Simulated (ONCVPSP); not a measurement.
# Pseudopotential generation for V (Z = 23): ONCV, BLYP, fully relativistic.

* Element: V (Z = 23)
* Generator: ONCVPSP 4.0.1
* Type: optimised norm-conserving Vanderbilt (ONCV)
* Functional: BLYP
* Relativity: fully relativistic
* Frozen core: [Ar]
* Valence charge: 5
* Reference configuration: 3d3 4s1.5 4p0.5
* Partial waves: 4s: rc 2.40 bohr, ncon 3, nbas 6, qcut 3.4 1/bohr, 2 projectors, debl 1.5 Ha; 4p: rc 3.65 bohr, ncon 3, nbas 7, qcut 2.2 1/bohr, 2 projectors, debl 2.6 Ha; 3d: rc 1.40 bohr, ncon 4, nbas 9, qcut 12 1/bohr, local
* Local potential: the d channel
* Core correction: none

Open shells are filled in proportion to 2j + 1.

All-electron outer shells of the reference configuration (BLYP, scalar-relativistic, ld1.x):

```csv
shell,level (eV),outermost node (bohr),outermost maximum (bohr)
3s,-70.68,0.38,0.82
3p,-44.56,0.35,0.84
3d,-5.75,–,0.88
4s,-5.05,1.17,2.69
4p,-1.68,1.30,3.59
```

(1) Does the generator finish with these settings?

Results:

(1) No. ONCVPSP 4.0.1 stopped with "ERROR pspot: first pseudo wave function has node, program will stop": the optimised pseudo-wave of the first projector has a node, so the radial equation cannot be inverted for a potential. It happened in the s channel.

The ONCVPSP run behind this lasted 0.62 s of wall time on one thread (processor not recorded).
